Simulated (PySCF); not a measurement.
Delta-SCF ions had no search for a lower state. Excitations are Tamm–Dancoff values on a coarser integration grid. The basis has no diffuse functions, so Rydberg states are missing or too high.

Cartesian coordinates (Å):
SMILES: C=[SiH][SiH2][SiH3]
```xyz
12

C      2.6588    -0.1836    -0.7706
Si     1.3111     0.7724    -0.3417
Si    -0.3234     0.0265     1.1242
Si    -2.3322    -0.3194    -0.0250
H      3.4091     0.1446    -1.4815
H      2.8274    -1.1609    -0.3325
H      1.1186     2.1004    -0.9765
H     -0.5352     1.0312     2.2035
H      0.1593    -1.2440     1.7301
H     -2.1384    -1.3698    -1.0588
H     -3.4150    -0.7418     0.9033
H     -2.7402     0.9445    -0.6949
```
Charge 0, multiplicity 1.

Task: Estimate the S1–T1 gap (TDA), vertical ionisation energy (Delta-SCF), LUMO, total energy and dipole moment that PBE0-D3(BJ)/def2-TZVP in PySCF returns for this input.

Result: 
* **S1–T1 gap (TDA)**: 2.66 eV
* **vertical ionisation energy (Delta-SCF)**: 8.28 eV
* **LUMO**: -1.62 eV
* **total energy**: -910.9649 Ha
* **dipole moment**: 0.82 D
